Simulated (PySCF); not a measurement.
PySCF job for Be(Et)(SeH) (C₂H₆BeSe), SMILES C[CH2][Be][SeH], ωB97X/def2-TZVP. The structure is a stationary point at TPSSh-D3(BJ)/def2-SVP. The structure was generated by enumeration; whether it is a known compound was not checked. One conformer was computed; it need not be the lowest.

```python
import numpy as np
from pyscf import gto, scf, dft, lo
from pyscf.data import radii
from pyscf.prop.polarizability import rks as pol

mol = gto.M(
    atom='''
    Be   -0.03818352   -0.54935640   -0.37901384
    C    -0.63183324   -1.73238309   -1.42613474
    C    -2.06177657   -1.53733239   -1.97335976
    H    -0.56531991   -2.71525895   -0.91469556
    H     0.07637772   -1.82361351   -2.27631361
    H    -2.15506313   -0.59543386   -2.53890774
    H    -2.80598155   -1.49973493   -1.16054740
    H    -2.36127277   -2.35517310   -2.65088071
    Se    0.70765928    0.89871073    0.86558081
    H     0.06523685    0.24876818    2.02461961
    ''',
    basis='def2-TZVP',
    charge=0,
    spin=0,
    max_memory=1600,
    verbose=4,
)
mf = dft.RKS(mol, xc='wb97x').density_fit(auxbasis='def2-universal-jkfit')
mf.grids.level = 3
mf.conv_tol = 1e-10
mf.max_cycle = 100
mf.kernel()
mf.analyze()

# [left out here: the lines that compute and print the populations, bond orders and multipoles]
```

It prints:

```
[...]
MO #64  energy= 0.588523977864569  occ= 0
MO #65  energy= 0.630651403806333  occ= 0
MO #66  energy= 0.702561147025946  occ= 0
MO #67  energy= 0.713775201093992  occ= 0
MO #68  energy= 0.734445608620906  occ= 0
MO #69  energy= 0.75189562162964   occ= 0
MO #70  energy= 0.76251660917396   occ= 0
MO #71  energy= 0.904843099886283  occ= 0
MO #72  energy= 0.918587984496691  occ= 0
MO #73  energy= 0.944684164784437  occ= 0
MO #74  energy= 0.982092318983831  occ= 0
MO #75  energy= 1.0214291774695    occ= 0
MO #76  energy= 1.03241797281729   occ= 0
MO #77  energy= 1.10654796676721   occ= 0
MO #78  energy= 1.15873686469827   occ= 0
MO #79  energy= 1.18902653771805   occ= 0
MO #80  energy= 1.23572778287108   occ= 0
MO #81  energy= 1.24354451196618   occ= 0
MO #82  energy= 1.27582253617765   occ= 0
MO #83  energy= 1.29156209509428   occ= 0
MO #84  energy= 1.29737833530955   occ= 0
MO #85  energy= 1.32273459272808   occ= 0
MO #86  energy= 1.32649544600338   occ= 0
MO #87  energy= 1.3468134847178    occ= 0
MO #88  energy= 1.36252041076643   occ= 0
MO #89  energy= 1.42279722120771   occ= 0
MO #90  energy= 1.48361693212843   occ= 0
MO #91  energy= 1.54274418918878   occ= 0
MO #92  energy= 1.57133844462662   occ= 0
MO #93  energy= 1.57231585916185   occ= 0
MO #94  energy= 1.61878374213451   occ= 0
MO #95  energy= 1.62787107420812   occ= 0
MO #96  energy= 1.65419986144394   occ= 0
MO #97  energy= 1.66339591501549   occ= 0
MO #98  energy= 1.6713077132148    occ= 0
MO #99  energy= 1.68072579002099   occ= 0
MO #100 energy= 1.6897043137818    occ= 0
MO #101 energy= 1.74815393571372   occ= 0
MO #102 energy= 1.807194883183     occ= 0
MO #103 energy= 1.88676789120976   occ= 0
MO #104 energy= 1.90471497882648   occ= 0
MO #105 energy= 1.91023513927975   occ= 0
MO #106 energy= 1.94440670292219   occ= 0
MO #107 energy= 2.01943897855683   occ= 0
MO #108 energy= 2.02446146206775   occ= 0
MO #109 energy= 2.0337190035527    occ= 0
MO #110 energy= 2.062216487126     occ= 0
MO #111 energy= 2.10688436989205   occ= 0
MO #112 energy= 2.11913452120547   occ= 0
MO #113 energy= 2.23550774746009   occ= 0
MO #114 energy= 2.27586098228732   occ= 0
MO #115 energy= 2.41473668182518   occ= 0
MO #116 energy= 2.4384748036402    occ= 0
MO #117 energy= 2.47900454586798   occ= 0
MO #118 energy= 2.49625899545618   occ= 0
MO #119 energy= 2.50467386705201   occ= 0
MO #120 energy= 2.51781074589614   occ= 0
MO #121 energy= 2.56420073411095   occ= 0
MO #122 energy= 2.62442266270337   occ= 0
MO #123 energy= 2.66627864801491   occ= 0
MO #124 energy= 2.66774040132074   occ= 0
MO #125 energy= 2.74349755511036   occ= 0
MO #126 energy= 2.82426559110264   occ= 0
MO #127 energy= 2.87482210517357   occ= 0
MO #128 energy= 2.91734712736284   occ= 0
MO #129 energy= 2.98718901178919   occ= 0
MO #130 energy= 3.02755084073325   occ= 0
MO #131 energy= 3.15110657915737   occ= 0
MO #132 energy= 3.18574036885737   occ= 0
MO #133 energy= 3.20756140056096   occ= 0
MO #134 energy= 3.24391210363689   occ= 0
MO #135 energy= 3.32416079886378   occ= 0
MO #136 energy= 3.36799901531231   occ= 0
MO #137 energy= 3.37645966696917   occ= 0
MO #138 energy= 3.41877190047407   occ= 0
MO #139 energy= 3.42143330264876   occ= 0
MO #140 energy= 3.5161833394746    occ= 0
MO #141 energy= 3.57163445716414   occ= 0
MO #142 energy= 3.60545254517221   occ= 0
MO #143 energy= 3.62983877396083   occ= 0
MO #144 energy= 3.64043791375342   occ= 0
MO #145 energy= 3.65844627977803   occ= 0
MO #146 energy= 3.70500309694924   occ= 0
MO #147 energy= 3.81180085034916   occ= 0
MO #148 energy= 3.8332107377442    occ= 0
MO #149 energy= 3.89415530051457   occ= 0
MO #150 energy= 3.9815562315094    occ= 0
MO #151 energy= 4.00063326307152   occ= 0
MO #152 energy= 4.07592302472984   occ= 0
MO #153 energy= 4.27967240387965   occ= 0
MO #154 energy= 4.386801726113     occ= 0
MO #155 energy= 4.44735566981822   occ= 0
MO #156 energy= 4.52530987485619   occ= 0
MO #157 energy= 4.5996292743828    occ= 0
MO #158 energy= 4.8659267348364    occ= 0
MO #159 energy= 5.46135415352584   occ= 0
MO #160 energy= 5.46431463201973   occ= 0
MO #161 energy= 6.53774887500522   occ= 0
MO #162 energy= 6.8279884716085    occ= 0
MO #163 energy= 8.28849073905779   occ= 0
MO #164 energy= 22.3102109952801   occ= 0
MO #165 energy= 22.3877618463447   occ= 0
 ** Mulliken pop on meta-lowdin orthogonal AOs  **
 ** Mulliken pop  **
pop of  0 Be 1s           1.99985
pop of  0 Be 2s           0.67396
pop of  0 Be 3s           0.00419
pop of  0 Be 4s           0.00020
pop of  0 Be 5s           0.00085
pop of  0 Be 2px          0.02752
pop of  0 Be 2py          0.03298
pop of  0 Be 2pz          0.02251
pop of  0 Be 3px          0.00776
pop of  0 Be 3py          0.01740
pop of  0 Be 3pz          0.01418
pop of  0 Be 4px          0.00019
pop of  0 Be 4py          0.00075
pop of  0 Be 4pz          0.00057
pop of  0 Be 3dxy         0.00092
pop of  0 Be 3dyz         0.00181
pop of  0 Be 3dz^2        0.00093
pop of  0 Be 3dxz         0.00167
pop of  0 Be 3dx2-y2      0.00157
pop of  1 C 1s            1.99991
pop of  1 C 2s            1.13781
pop of  1 C 3s            0.00334
pop of  1 C 4s            0.00380
pop of  1 C 5s            0.00060
pop of  1 C 2px           1.07549
pop of  1 C 2py           1.30321
pop of  1 C 2pz           1.23873
pop of  1 C 3px           0.00247
pop of  1 C 3py           0.00519
pop of  1 C 3pz           0.00372
pop of  1 C 4px           0.00105
pop of  1 C 4py           0.00238
pop of  1 C 4pz           0.00190
pop of  1 C 3dxy          0.00204
pop of  1 C 3dyz          0.00462
pop of  1 C 3dz^2         0.00032
pop of  1 C 3dxz          0.00206
pop of  1 C 3dx2-y2       0.00157
pop of  1 C 4dxy          0.00055
pop of  1 C 4dyz          0.00097
pop of  1 C 4dz^2         0.00041
pop of  1 C 4dxz          0.00063
pop of  1 C 4dx2-y2       0.00068
pop of  1 C 4f-3          0.00013
pop of  1 C 4f-2          0.00036
pop of  1 C 4f-1          0.00012
pop of  1 C 4f+0          0.00013
pop of  1 C 4f+1          0.00035
pop of  1 C 4f+2          0.00104
pop of  1 C 4f+3          0.00017
pop of  2 C 1s            1.99991
pop of  2 C 2s            1.02147
pop of  2 C 3s            0.00196
pop of  2 C 4s            0.00100
pop of  2 C 5s            0.00005
pop of  2 C 2px           1.04090
pop of  2 C 2py           1.12297
pop of  2 C 2pz           1.11165
pop of  2 C 3px           0.00209
pop of  2 C 3py           0.00164
pop of  2 C 3pz           0.00173
pop of  2 C 4px           0.00048
pop of  2 C 4py           0.00025
pop of  2 C 4pz           0.00030
pop of  2 C 3dxy          0.00037
pop of  2 C 3dyz          0.00116
pop of  2 C 3dz^2         0.00031
pop of  2 C 3dxz          0.00123
pop of  2 C 3dx2-y2       0.00126
pop of  2 C 4dxy          0.00006
pop of  2 C 4dyz          0.00024
pop of  2 C 4dz^2         0.00002
pop of  2 C 4dxz          0.00022
pop of  2 C 4dx2-y2       0.00016
pop of  2 C 4f-3          0.00011
pop of  2 C 4f-2          0.00008
pop of  2 C 4f-1          0.00003
pop of  2 C 4f+0          0.00005
pop of  2 C 4f+1          0.00028
pop of  2 C 4f+2          0.00126
pop of  2 C 4f+3          0.00013
pop of  3 H 1s            0.89097
pop of  3 H 2s            0.00311
pop of  3 H 3s            0.00178
pop of  3 H 2px           0.00004
pop of  3 H 2py           0.00060
pop of  3 H 2pz           0.00023
pop of  4 H 1s            0.89104
pop of  4 H 2s            0.00309
pop of  4 H 3s            0.00178
pop of  4 H 2px           0.00029
pop of  4 H 2py           0.00013
pop of  4 H 2pz           0.00046
pop of  5 H 1s            0.89154
pop of  5 H 2s            0.00338
pop of  5 H 3s            0.00196
pop of  5 H 2px           0.00006
pop of  5 H 2py           0.00056
pop of  5 H 2pz           0.00027
pop of  6 H 1s            0.89232
pop of  6 H 2s            0.00337
pop of  6 H 3s            0.00195
pop of  6 H 2px           0.00043
pop of  6 H 2py           0.00005
pop of  6 H 2pz           0.00041
pop of  7 H 1s            0.89151
pop of  7 H 2s            0.00358
pop of  7 H 3s            0.00210
pop of  7 H 2px           0.00010
pop of  7 H 2py           0.00046
pop of  7 H 2pz           0.00031
pop of  8 Se 1s           1.99997
pop of  8 Se 2s           1.99962
pop of  8 Se 3s           1.99873
pop of  8 Se 4s           1.79324
pop of  8 Se 5s           0.00655
pop of  8 Se 6s           0.00163
pop of  8 Se 2px          1.99998
pop of  8 Se 2py          1.99998
pop of  8 Se 2pz          1.99998
pop of  8 Se 3px          1.99981
pop of  8 Se 3py          1.99981
pop of  8 Se 3pz          1.99978
pop of  8 Se 4px          1.79596
pop of  8 Se 4py          1.72501
pop of  8 Se 4pz          1.27349
pop of  8 Se 5px          0.00280
pop of  8 Se 5py          0.00183
pop of  8 Se 5pz          0.00765
pop of  8 Se 6px          0.00083
pop of  8 Se 6py          0.00240
pop of  8 Se 6pz          0.00150
pop of  8 Se 3dxy         1.99986
pop of  8 Se 3dyz         1.99981
pop of  8 Se 3dz^2        1.99982
pop of  8 Se 3dxz         1.99983
pop of  8 Se 3dx2-y2      1.99987
pop of  8 Se 4dxy         0.01033
pop of  8 Se 4dyz         0.01314
pop of  8 Se 4dz^2        0.00087
pop of  8 Se 4dxz         0.00644
pop of  8 Se 4dx2-y2      0.00890
pop of  8 Se 5dxy         0.00087
pop of  8 Se 5dyz         0.00048
pop of  8 Se 5dz^2        0.00059
pop of  8 Se 5dxz         0.00066
pop of  8 Se 5dx2-y2      0.00149
pop of  8 Se 6dxy         0.00019
pop of  8 Se 6dyz         0.00029
pop of  8 Se 6dz^2        0.00003
pop of  8 Se 6dxz         0.00009
pop of  8 Se 6dx2-y2      0.00010
pop of  8 Se 4f-3         0.00062
pop of  8 Se 4f-2         0.00111
pop of  8 Se 4f-1         0.00062
pop of  8 Se 4f+0         0.00021
pop of  8 Se 4f+1         0.00041
pop of  8 Se 4f+2         0.00059
pop of  8 Se 4f+3         0.00092
pop of  9 H 1s            0.92355
pop of  9 H 2s            0.00535
pop of  9 H 3s            0.00059
pop of  9 H 2px           0.00125
pop of  9 H 2py           0.00116
pop of  9 H 2pz           0.00260
 [note: PySCF takes these on meta-Lowdin orbitals]
 ** Mulliken atomic charges  **
charge of    0Be =      1.19017
charge of    1C =     -0.79576
charge of    2C =     -0.31335
charge of    3H =      0.10326
charge of    4H =      0.10322
charge of    5H =      0.10223
charge of    6H =      0.10148
charge of    7H =      0.10194
charge of    8Se =     -0.65869
charge of    9H =      0.06549
Dipole moment(X, Y, Z, Debye): -0.49311, -0.97143, -0.20461
Mulliken charges [ 0.2206 -0.2439 -0.367   0.0906  0.091   0.1093  0.1076  0.1137 -0.2294
  0.1074] spin [0. 0. 0. 0. 0. 0. 0. 0. 0. 0.]
lowdin charges [-0.1029 -0.4363 -0.3326  0.1469  0.1477  0.1185  0.118   0.1128  0.1561
  0.0719] spin [0. 0. 0. 0. 0. 0. 0. 0. 0. 0.]
meta_lowdin charges [ 1.1902 -0.7958 -0.3134  0.1033  0.1032  0.1022  0.1015  0.1019 -0.6587
  0.0655] spin [0. 0. 0. 0. 0. 0. 0. 0. 0. 0.]
IAO charges [ 1.3614 -0.93   -0.3976  0.1295  0.1294  0.1302  0.1294  0.1286 -0.7298
  0.0488] spin [0. 0. 0. 0. 0. 0. 0. 0. 0. 0.]
bond order Be1-C2: Mayer 1.044, Wiberg (Lowdin) 1.044
bond order Be1-C3: Mayer 0.042, Wiberg (Lowdin) 0.165
bond order C2-C3: Mayer 0.977, Wiberg (Lowdin) 1.318
bond order Be1-H4: Mayer 0.032, Wiberg (Lowdin) 0.106
bond order C2-H4: Mayer 0.958, Wiberg (Lowdin) 0.841
bond order Be1-H5: Mayer 0.033, Wiberg (Lowdin) 0.107
bond order C2-H5: Mayer 0.958, Wiberg (Lowdin) 0.840
bond order C3-H6: Mayer 0.978, Wiberg (Lowdin) 0.911
bond order C3-H7: Mayer 0.979, Wiberg (Lowdin) 0.911
bond order C3-H8: Mayer 0.981, Wiberg (Lowdin) 0.916
bond order Be1-Se9: Mayer 1.265, Wiberg (Lowdin) 1.696
bond order Be1-H10: Mayer 0.028, Wiberg (Lowdin) 0.119
bond order Se9-H10: Mayer 0.943, Wiberg (Lowdin) 0.971
dipole / D [-0.4931 -0.9714 -0.2046] traceless quadrupole (Buckingham) / D A [[-1.7941 -0.5032 -3.5045]
 [-0.5032 -1.6691 -3.1582]
 [-3.5045 -3.1582  3.4632]]
ESP charges [ 0.2841  0.1037 -0.2267 -0.0568 -0.0277  0.0464  0.0351  0.0494 -0.3311
  0.1235]
Isotropic polarizability 65.8746621768
Polarizability anisotropy 2.59215045902
 [note: in bohr^3. PySCF forms this anisotropy from the diagonal elements alone, so it depends on the orientation; the off-diagonal elements here (xy 5.40, xz 7.09, yz 9.05) make the true, rotation-invariant anisotropy much larger]
```

The calculation finished and met its thresholds.
